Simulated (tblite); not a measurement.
Parent: `[CH2:1]=[C:2]([CH3:3])[P:4]([CH3:5])[CH:6]1[CH2:7][CH2:8]1` with C1–C2–P4–C5 -26°, C2–P4–C6–C7 -101°, C7H13P.

Structures optimised with GFN2-xTB, isolated species. One conformer each, not checked by frequencies here.

| coordinate of the parent | value |
| --- | --- |
| C1=C2 | 1.326 Å |
| C2–C3 | 1.499 Å |
| C2–P4 | 1.836 Å |
| P4–C5 | 1.850 Å |
| P4–C6 | 1.843 Å |
| C6–C7 | 1.501 Å |
| C7–C8 | 1.493 Å |
| C6–C8 | 1.502 Å |
| C1–C2–C3 | 122.4° |
| C1–C2–P4 | 123.7° |
| C3–C2–P4 | 113.7° |
| C2–P4–C5 | 101.5° |
| C2–P4–C6 | 97.7° |
| C5–P4–C6 | 96.8° |
| P4–C6–C7 | 119.1° |
| P4–C6–C8 | 117.4° |
| C7–C6–C8 | 59.6° |
| C6–C7–C8 | 60.2° |
| C6–C8–C7 | 60.2° |

Question: How does the shared frame change in `[CH2:1]=[C:2]([CH3:3])[P:4]([C:5]([CH3:6])=[O:7])[CH:8]1[CH2:9][CH2:10]1` with C1–C2–P4–C5 118°, C2–P4–C5–C6 -67°, C2–P4–C8–C9 136°, C8H13OP? Atoms pair as C1 = C1, C2 = C2, C3 = C3, P4 = P4, C5 = C5, C6 = C8, C7 = C10, C8 = C9 (parent first).

Answer: 
```tsv
parent	relative	value in the relative	change
C1=C2	C1=C2	1.326 Å	0.000
C2–C3	C2–C3	1.496 Å	-0.003
C2–P4	C2–P4	1.844 Å	+0.008
P4–C5	P4–C5	1.868 Å	+0.018
P4–C6	P4–C8	1.835 Å	-0.008
C6–C7	C8–C10	1.502 Å	+0.001
C7–C8	C10–C9	1.491 Å	-0.002
C6–C8	C8–C9	1.504 Å	+0.002
C1–C2–C3	C1–C2–C3	123.5°	+1.1
C1–C2–P4	C1–C2–P4	118.3°	-5.4
C3–C2–P4	C3–C2–P4	118.2°	+4.5
C2–P4–C5	C2–P4–C5	95.6°	-5.9
C2–P4–C6	C2–P4–C8	100.7°	+3.0
C5–P4–C6	C5–P4–C8	97.4°	+0.6
P4–C6–C7	P4–C8–C10	118.3°	-0.8
P4–C6–C8	P4–C8–C9	117.6°	+0.2
C7–C6–C8	C10–C8–C9	59.5°	-0.1
C6–C7–C8	C8–C10–C9	60.3°	+0.1
C6–C8–C7	C8–C9–C10	60.2°	0.0
```

Of the parent's bonds, P4–C5 changes most (+0.018 Å). Bonds of the relative outside the shared frame: C5–C6 1.501, C5=O7 1.204 Å. Point group C1 → C1.

All values are computed, not measured.

One of the runs behind this, the GFN2-xTB geometry optimisation (23 atoms in its input), needed 3.6 s (wall time) on one thread of Arm Neoverse N1, with a peak memory of 0.18 GiB. The host was shared with other jobs.
